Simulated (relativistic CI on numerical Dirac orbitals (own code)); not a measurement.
## Np⁶⁺: M4,5 absorption edge

Computed with this model: Dirac-Coulomb-Breit CI, separate exchange-only KLI orbitals for each configuration, a model potential for QED, valence Slater integrals scaled by 0.9, multiplet model of core-to-valence dipole absorption; configurations [Rn] 5f → [Ar] 3d9 4s2 4p6 4d10 4f14 5s2 5p6 5d10 5f2 6s2 6p6; 10 K; Lorentzian 3 eV and Gaussian 0.5 eV FWHM. Energies are those of the free ion, without screening or charge transfer. The branching ratio is the share of the lower-energy edge in the whole absorption, uncertain by about 0.02 where the edges overlap. S is read from ⟨S²⟩ = S(S + 1).

Computed curve for free ion, scaled to 100 at the maximum (points under 2 are left out and the grid is thinned):

```json
{"Energy (eV)": "3663.0", "Intensity": "2.1"}
{"Energy (eV)": "3664.0", "Intensity": "2.6"}
{"Energy (eV)": "3665.0", "Intensity": "3.1"}
{"Energy (eV)": "3666.0", "Intensity": "3.9"}
{"Energy (eV)": "3667.0", "Intensity": "5.1"}
{"Energy (eV)": "3668.5", "Intensity": "8.0"}
{"Energy (eV)": "3669.5", "Intensity": "11.7"}
{"Energy (eV)": "3670.5", "Intensity": "18.3"}
{"Energy (eV)": "3671.5", "Intensity": "29.8"}
{"Energy (eV)": "3672.5", "Intensity": "49.0"}
{"Energy (eV)": "3673.5", "Intensity": "77.3"}
{"Energy (eV)": "3674.5", "Intensity": "99.8"}
{"Energy (eV)": "3675.5", "Intensity": "88.3"}
{"Energy (eV)": "3676.5", "Intensity": "51.4"}
{"Energy (eV)": "3677.5", "Intensity": "28.0"}
{"Energy (eV)": "3679.0", "Intensity": "13.4"}
{"Energy (eV)": "3680.0", "Intensity": "9.1"}
{"Energy (eV)": "3681.0", "Intensity": "6.5"}
{"Energy (eV)": "3682.0", "Intensity": "4.9"}
{"Energy (eV)": "3683.0", "Intensity": "3.8"}
{"Energy (eV)": "3684.0", "Intensity": "3.1"}
{"Energy (eV)": "3685.0", "Intensity": "2.5"}
{"Energy (eV)": "3686.0", "Intensity": "2.1"}
{"Energy (eV)": "3849.0", "Intensity": "2.3"}
{"Energy (eV)": "3850.0", "Intensity": "3.0"}
{"Energy (eV)": "3851.5", "Intensity": "4.7"}
{"Energy (eV)": "3852.5", "Intensity": "6.9"}
{"Energy (eV)": "3853.5", "Intensity": "11.1"}
{"Energy (eV)": "3854.5", "Intensity": "19.5"}
{"Energy (eV)": "3855.5", "Intensity": "34.9"}
{"Energy (eV)": "3856.5", "Intensity": "49.5"}
{"Energy (eV)": "3857.5", "Intensity": "48.7"}
{"Energy (eV)": "3858.5", "Intensity": "35.6"}
{"Energy (eV)": "3859.5", "Intensity": "23.2"}
{"Energy (eV)": "3860.5", "Intensity": "13.6"}
{"Energy (eV)": "3862.0", "Intensity": "6.9"}
{"Energy (eV)": "3863.0", "Intensity": "5.2"}
{"Energy (eV)": "3864.0", "Intensity": "4.0"}
{"Energy (eV)": "3865.0", "Intensity": "2.9"}
{"Energy (eV)": "3866.0", "Intensity": "2.1"}
```

The ground state has S = 0.50, and the centroid lies at 3738.50 eV.
